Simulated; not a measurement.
Values are calculated unless marked as measured or tabulated.
The mean radii <r> (bohr) of the occupied orbitals of an atom or ion are listed with their occupations. Code: a radial shooting solver on a logarithmic mesh with Libxc functionals. Model: scalar-relativistic Kohn-Sham, r2SCAN, spin-polarised, spherical densities, finite nucleus; meta-GGA in the generalised Kohn-Sham scheme; Fermi nuclear charge, rms radius of each element as measured or else 0.836 A^(1/3) + 0.57 fm.

| orbital | occ. | <r> |
|---|---|---|
| 1s down | 1 | 0.01124 |
| 1s up | 1 | 0.01124 |
| 2s up | 1 | 0.04711 |
| 2s down | 1 | 0.04711 |
| 2p up | 3 | 0.04576 |
| 2p down | 3 | 0.04576 |
| 3s up | 1 | 0.1221 |
| 3s down | 1 | 0.1221 |
| 3p up | 3 | 0.1294 |
| 3p down | 3 | 0.1294 |
| 3d up | 5 | 0.1187 |
| 3d down | 5 | 0.1187 |
| 4s up | 1 | 0.2614 |
| 4s down | 1 | 0.2614 |
| 4p up | 3 | 0.2872 |
| 4p down | 3 | 0.2872 |
| 4d up | 5 | 0.2967 |
| 4d down | 5 | 0.2967 |
| 4f up | 7 | 0.2851 |
| 4f down | 7 | 0.2851 |
| 5s up | 1 | 0.5270 |
| 5s down | 1 | 0.5268 |
| 5p up | 3 | 0.6004 |
| 5p down | 3 | 0.6001 |
| 5d up | 5 | 0.6868 |
| 5d down | 5 | 0.6867 |
| 6s up | 1 | 1.127 |
| 6s down | 1 | 1.129 |
| 6p up | 3 | 1.400 |
| 6p down | 3 | 1.404 |
| 5f up | 7 | 0.9075 |
| 5f down | 6 | 0.9104 |
| 7s up | 1 | 2.624 |
| 7s down | 1 | 2.630 |

Name the element and its charge. Open shells, if any, are filled with parallel spins first.

Answer. Z = 104, rutherfordium, charge +3: Rf3+ in [Rn] 5f13 7s2. The 1s radius gives Z: for a bare nucleus <r> = (2 gamma + 1)/(2Z) with gamma = sqrt(1 - (Z/c)^2), 0.01107 bohr for Z = 104, and screening makes it slightly larger (0.01124 here). The occupations add up to 101, and the charge is Z minus that.

Run time: the run behind this needed 0.3 s of wall time on one thread of Arm Neoverse V2. The host was shared, so the time is rough.
